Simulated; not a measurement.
The gradient vanishes at this geometry of Si(Me)3(Vi).

```xyz
18

C      0.7597     2.0827    -1.3758
C      0.1233     1.6305    -0.2758
Si    -0.1143    -0.1863     0.1881
C     -1.9730    -0.5488     0.3213
C      0.6989    -0.5003     1.8745
C      0.6723    -1.2977    -1.1300
H      0.8696     3.1596    -1.5966
H      1.2060     1.3950    -2.1161
H     -0.2948     2.3909     0.4145
H     -2.1525    -1.6007     0.6268
H     -2.4845    -0.3826    -0.6489
H     -2.4563     0.1075     1.0744
H      0.2661     0.1572     2.6567
H      0.5506    -1.5516     2.1984
H      1.7903    -0.3053     1.8357
H      0.2108    -1.1363    -2.1259
H      1.7616    -1.1091    -1.2235
H      0.5383    -2.3676    -0.8676
```
Charge 0, spin multiplicity 1.

### Question
Is this stationary point a minimum or a saddle point for PBE/def2-SVP, restricted? Give the evidence from the Hessian.

### Answer
Minimum. Vibrational wavenumbers (cm⁻¹): 71, 150, 152, 166, 169, 170, 196, 216, 218, 346, 507, 562 (the lowest ones).
